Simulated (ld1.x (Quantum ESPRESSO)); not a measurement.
Pseudopotential generation for bismuth: TM, revPBE, non-relativistic.

* Element: Bi (Z = 83)
* Generator: ld1.x (Quantum ESPRESSO) 7.5
* Type: norm-conserving Troullier–Martins (Kleinman–Bylander form)
* Functional: revPBE
* Relativity: non-relativistic
* Frozen core: [Xe] 4f14 5d10
* Valence charge: 5
* Reference configuration: 6s1.75 6p3.25
* Partial waves: 6s (bound): rc 1.56 bohr; 6p (bound): rc 2.60 bohr
* Local potential: all-electron potential smoothed inside 2.20 bohr (lloc = -1)
* Core correction: none

All-electron outer shells of the reference configuration (revPBE, non-relativistic, ld1.x):

```
shell  level (eV)  outermost node (bohr)  outermost maximum (bohr)
   5p      -89.89                   0.50                      0.90
   5d      -31.20                   0.51                      1.03
   6s      -11.46                   1.10                      2.13
   6p       -4.82                   1.19                      2.54
```

Question: Does the generator finish with these settings?

Answer: Yes, a potential is produced and its reference levels are reproduced.

Question: Estimate the cutoffs (Ry, on a coarse ladder) from which the occupation-weighted sum of valence levels, in a spherical-Bessel basis at the reference potential, stays within 10 and 1 mRy of its value at 400 Ry.

Answer: 35 Ry and 140 Ry.

Question: Does the potential have ghost states?

Answer: Ghost states, extra bound levels that the all-electron valence spectrum of the same l lacks: s at -10.4 eV, d at -2.42 eV. A true bound ghost makes a file unfit for plane-wave use.

Question: Which valence shell sets the plane-wave cutoff?

Answer: 6s: its level needs 120 Ry to come within 1 mRy, against 12 Ry for 6p.

Question: Tests: 6s2 6p3; 6s2 6p2; 6s2 6p1; 6s2 6p0; 6s1 6p0; 6s1 6p4; 6s2 6p2.5. Which has the largest error in its energy relative to the reference configuration, and how large is it?

Answer: 6s1 6p0, with +2504 meV (all-electron minus pseudo) on +84.49 eV.

Run time: the calculation behind this took 2 s on one thread (processor not recorded).
